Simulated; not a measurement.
Values are calculated unless marked as measured or tabulated.
Species: Ts. Configuration: [Rn] 5f13 6d10 7s2 7p6 (a chosen configuration; the ground configuration is not known). Level of theory: non-relativistic Kohn-Sham, SCAN, spin-polarised, spherical densities, point nucleus; open shells are filled with parallel spins first (spin-orbit coupling, left out, can overturn this in heavy ions); meta-GGA in the generalised Kohn-Sham scheme; relativity is left out, which matters for an element this heavy (a radial shooting solver on a logarithmic mesh with Libxc functionals).

Radial electron density D(r) = 4 pi r^2 rho(r):

```
   r/bohr * D(r) (the largest magnitude, 229, reaches the edge; | marks zero)
 0.001785 |      *
 0.002439 |           *
 0.003359 |                 *
 0.004588 |                        *
 0.006319 |                                *
 0.008633 |                                    *
  0.01189 |                                   *
  0.01624 |                                  *
  0.02237 |                                      *
  0.03056 |                                                 *
  0.04208 |                                                      *
  0.05749 |                                                *
  0.07917 |                                                    *
   0.1082 |                                                      *
   0.1489 |                                          *
   0.2035 |                                            *
   0.2802 |                               *
   0.3828 |                  *
   0.5272 |                   *
   0.7202 |         *
   0.9918 |      *
    1.355 |   *
    1.866 | *
    2.549 |*
    3.511 *
    4.796 *
    6.605 *
    9.023 *
```

D(r) has 5 maxima, at r = 0.00981, 0.0401, 0.0975, 0.210, 0.479 bohr, and minima at 0.0160, 0.0628, 0.161, 0.377 bohr, inside which lie 1.86, 11.33, 31.87, 61.91 electrons.

Timing: the calculation behind this needed 0.49 s on one thread of Arm Neoverse N1. The host was shared with other jobs.
